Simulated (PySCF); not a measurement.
# Electrostatic potential from atomic charges

Species: `C[C@@H]1CC[C@H](CCl)O1`. Coordinates (GFN2-xTB, Å) and charges (e) from the PBE0/pcSseg-1 density (PySCF):

```
atom       x       y       z  Mulliken      IAO  Hirshfeld  ESP-fitted
  C1  -1.734   0.931   0.744   -0.2206  -0.4367    -0.1282     -0.5441
  C2  -0.981   0.682  -0.564   -0.0180  +0.0930    +0.0477     +0.5213
  C3  -0.895  -0.806  -0.918   -0.2005  -0.2787    -0.0755     -0.4082
  C4   0.367  -1.244  -0.175   -0.2103  -0.2820    -0.0804     -0.0391
  C5   1.220   0.035  -0.153   +0.0510  +0.0826    +0.0373     +0.3127
  C6   1.858   0.313   1.208   -0.1560  -0.2467    -0.0420     -0.5346
 Cl7   2.991  -0.986   1.638   -0.1656  -0.1169    -0.0679     -0.1347
  O8   0.370   1.118  -0.492   -0.5051  -0.4143    -0.1464     -0.5097
  H9  -1.362   0.288   1.537   +0.1019  +0.1309    +0.0370     +0.1524
 H10  -2.794   0.734   0.601   +0.1130  +0.1432    +0.0443     +0.1232
 H11  -1.607   1.967   1.047   +0.1257  +0.1510    +0.0422     +0.1457
 H12  -1.447   1.274  -1.360   +0.1157  +0.1409    +0.0412     +0.0029
 H13  -0.761  -0.925  -1.993   +0.1278  +0.1403    +0.0414     +0.1127
 H14  -1.781  -1.355  -0.609   +0.1254  +0.1428    +0.0456     +0.1260
 H15   0.882  -2.063  -0.672   +0.1412  +0.1547    +0.0447     +0.0507
 H16   0.131  -1.558   0.842   +0.1253  +0.1348    +0.0332     +0.0678
 H17   2.014  -0.006  -0.911   +0.1225  +0.1377    +0.0328     +0.0698
 H18   2.418   1.247   1.177   +0.1696  +0.1685    +0.0494     +0.2563
 H19   1.101   0.364   1.991   +0.1569  +0.1550    +0.0437     +0.2291
```

Points outside the species (Å): A (-0.7, 4.6, -1.4); B (2.2, 1.2, 5.4); C (-8.0, -4.4, 0.6); D (6.3, 1.0, 1.9).

Question: Find the potential V = 14.3996 V·Å × Σ q/r of each set of charges at these points.

Answer: In volts:

| point | nearest atom | distance (Å) | Mulliken | IAO | Hirshfeld | ESP-fitted |
| --- | --- | --- | --- | --- | --- | --- |
| A | H12 | 3.41 | -0.362 | -0.222 | -0.053 | -0.129 |
| B | H19 | 3.68 | +0.025 | -0.040 | -0.023 | -0.039 |
| C | H14 | 7.03 | +0.106 | +0.074 | +0.033 | +0.069 |
| D | Cl7 | 3.87 | -0.184 | -0.154 | -0.079 | -0.192 |

Question: How far are the other sets from the ESP-fitted one at these points?

Answer: Root-mean-square difference: IAO 0.051 V, Hirshfeld 0.071 V, Mulliken 0.122 V. The ESP scheme fits charges at the nuclei, held to the total charge, to the electrostatic potential on points at 1.4 to 2.0 times the van der Waals radii.

Question: What energy would a point charge of -2 e have at D in the field of the ESP charges, leaving out polarisation?

Answer: +0.384 eV = +37.1 kJ/mol, a repulsion.

One conformer (not necessarily the lowest) at the GFN2-xTB geometry, without solvent, vibrations or thermal averaging.

Run time: the PBE0/pcSseg-1 NMR shielding run behind this (19 atoms in its input) took 1.8 min (wall time) on one thread (processor not recorded).
